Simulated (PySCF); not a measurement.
B(Cl)2(Me)(OH2) (CH₅BCl₂O), SMILES CB(Cl)Cl.O (of its parts, which are bonded in the computed structure), neutral, multiplicity 1.

Geometry optimised at B3LYP-D3(BJ)/def2-SVP. The structure was generated by enumeration; whether it is a known compound was not checked.

Two levels are set side by side: PBE/def2-TZVP (PySCF) and r2SCAN/def2-TZVP (PySCF). Same geometry, gas phase. Differences are taken from unrounded values.

```csv
quantity,PBE
orbital gap (eV),5.86
highest occupied level (eV),-6.93
lowest empty level (eV),-1.07
dipole moment (D),3.63
mean polarisability (bohr³),60.4
```

**Question.** These are the PBE values. What does r2SCAN give? (The exact figures need the calculation; the answer reports its results.)

**Answer.** 
| quantity | r2SCAN | PBE minus r2SCAN |
|---|---|---|
| orbital gap (eV) | 6.83 | -0.97 |
| highest occupied level (eV) | -7.27 | 0.34 |
| lowest empty level (eV) | -0.44 | -0.63 |
| dipole moment (D) | 3.76 | -0.13 |
| mean polarisability (bohr³) | 58.5 | 2.0 |

Rough cost on one machine, each run with all the roots and properties that it gave: r2SCAN against PBE about 3 times.
